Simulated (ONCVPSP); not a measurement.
# PBE ONCV dataset for terbium (Tb), scalar-relativistic all-electron reference.

ONCVPSP 4.0.1 input, shortened (lines: element, Z, core and valence counts, functional; n l f; lmax; l rc ep ncon nbas qcut; lloc lpopt rc5 dvloc0; l nproj debl; icmod fcfact rcfact), PBE, scalar-relativistic:

```
  Tb 65.00   10    4        4      upf
    1    0    2.00
    2    0    2.00
    2    1    6.00
    3    0    2.00
    3    1    6.00
    3    2   10.00
    4    0    2.00
    4    1    6.00
    4    2   10.00
    5    0    2.00
    4    3    8.50
    5    1    6.00
    5    2    0.50
    6    0    2.00
    3
    0    2.50    0.00    4    7    2.80
    1    2.50    0.00    4    8    5.20
    2    3.35    0.00    3    7    3.80
    3    1.30    0.00    4    9   15.10
    4    5    1.05    0.00
    0    2    3.10
    1    2    2.10
    2    2    3.30
    3    2    3.20
    2    0.20    1.20
```

(1) Does the generator finish with these settings?

Results:

(1) No. ONCVPSP 4.0.1 stopped with "optimize: ERROR ps0norm > uunorm, code will stop": the continuity conditions at rc already need more norm inside rc than the all-electron wave has, so norm conservation cannot be met. It happened in the s channel.

The ONCVPSP run behind this lasted 0.43 s of wall time on one thread (processor not recorded).
